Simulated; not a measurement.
`BrB1CC1Br` + NH₃ → `NB1CC1Br` + HBr  (ligand exchange at a B–Br bond)

Computed with an electronic-structure code on PBE0-D4/def2-TZVP structures; ΔE is electronic, products minus reactants. CCSD(T)/CBS is the MP2 limit (def2-TZVPP, def2-QZVPP) plus CCSD(T) − MP2 in def2-TZVPP, frozen cores. This one scheme is used for every species. DFT in def2-TZVPP. B3LYP here is the variant with VWN-RPA as its local correlation; programs differ in this. For Br outer-core shells are correlated without core-valence functions, which leaves a few kJ/mol of doubt a bond. Scalar relativity is left out up to krypton. One conformer a species, not always the lowest.

| level | ΔE (kcal/mol) |
| --- | --- |
| BLYP-D4 | -13.8 |
| BLYP | -14.4 |
| B3LYP | -14.7 |
| CCSD(T)/def2-SVP | -17.1 |

**Question.** What does CCSD(T)/CBS give? (An estimate is asked.)

**Answer.** Computed: -11.8 kcal/mol. The listed levels differ from it by -2.0, -2.6, -2.9, -5.3 kcal/mol.

Largest T1 diagnostic among the species: 0.010.

In def2-TZVPP, CCSD(T) changes the Hartree–Fock value by +2.0 kcal/mol (the triples alone add +0.5 kcal/mol) and MP2 changes it by +3.2 kcal/mol. Leaving LDA and LC-ωPBE aside and taking each functional with its dispersion term where it has one, the values, not all of them listed here, spread over 3.2 kcal/mol, from CAM-B3LYP-D4 to revPBE-D4. LDA lies −2.8 kcal/mol from PBE without D4. At CCSD(T), def2-SVP lies −5.3 kcal/mol from the extrapolated value and def2-TZVPP −0.5 kcal/mol.

CCSD(T)/CBS has its own doubt, a few kJ/mol and more with outer-core shells, so smaller differences from it don't rank the levels.

Wall-clock times of runs on species here (2 to 10 atoms): BLYP-D4/def2-TZVPP single point (4 runs), 0.44 to 1.4 s each on 2 to 4 threads; PBE-D4/def2-TZVPP single point (4 runs), 0.55 to 1.4 s each on 2 to 4 threads; CCSD(T)/def2-QZVPP single point (2 runs), 6.5 to 10 s each on 2 threads; PBE0-D4/def2-TZVP vibrational analysis (4 runs), 3.5 to 99 s each on 2 to 4 threads. They ran on AMD EPYC 7R13 or Intel Xeon 6975P-C (where recorded). Some hosts were shared, and the program was a development build.
